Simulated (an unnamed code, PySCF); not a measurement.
System: BOF, net charge 0, triplet state. 
Structure (B3LYP-D3(BJ)/def2-TZVP (unnamed code) minimum search):
```
B
F 1 1.3157
O 1 1.3726 2 114.74
```
Charge 0, spin multiplicity 3.

Total electronic energies in hartree. Frozen core in correlated methods unless marked; unrestricted references for open shells; no spin-orbit coupling. Non-relativistic. Basis-set limits of correlation are two-point, X^-3; Hartree-Fock from the larger set.

| level | program | energy (Eh) |
|---|---|---|
| HF/cc-pVDZ | unnamed code | -198.98024 |
| PBE-D3(BJ)/def2-TZVPD | unnamed code + dftd3 | -199.72668 |
| revPBE-D4/def2-TZVPD | unnamed code + dftd4 | -199.87844 |
| revPBE/def2-TZVPD | unnamed code | -199.87472 |
| B3LYP-D3(BJ)/def2-TZVPD | unnamed code + dftd3 | -199.94336 |
| PBE0/def2-TZVP | unnamed code | -199.72767 |
| PBE0/def2-TZVPD | unnamed code | -199.72858 |
| PBE0/def2-QZVPP | unnamed code | -199.73841 |
| r2SCANh-D4/def2-TZVPD | unnamed code + dftd4 | ? |
| r2SCAN0-D4/def2-TZVPD | unnamed code + dftd4 | -199.82559 |
| HSE06-D4/def2-TZVPD | unnamed code + dftd4 | -199.72055 |
| CAM-B3LYP/def2-TZVPD | unnamed code | -199.87784 |
| CAM-B3LYP/def2-TZVPD | PySCF | -199.87786 |
| wB97X-V/def2-TZVPD | unnamed code | -199.86549 |
| B2GP-PLYP-D3(BJ)/def2-TZVPD | unnamed code + dftd3 | -199.78082 |
| B2PLYP-D3(BJ)/def2-TZVPD | unnamed code + dftd3 | -199.81637 |
| MP2/STO-3G | unnamed code | ? |
| SCS-MP2/6-31G* | unnamed code | -199.31634 |
| SCS-MP2/aug-cc-pVTZ | unnamed code | -199.55291 |
| SCS-MP2/cc-pVQZ | unnamed code | -199.60345 |
| CCSD/6-31G* | unnamed code | -199.34816 |
| CCSD/aug-cc-pVTZ | unnamed code | -199.58009 |
| CCSD(T)/CBS(cc-pVTZ,cc-pVQZ) | unnamed code | -199.6759 |

Some entries are withheld; supply them.


- r2SCANh-D4/def2-TZVPD, energy (Eh): -199.84016
- MP2/STO-3G, energy (Eh): -196.30737
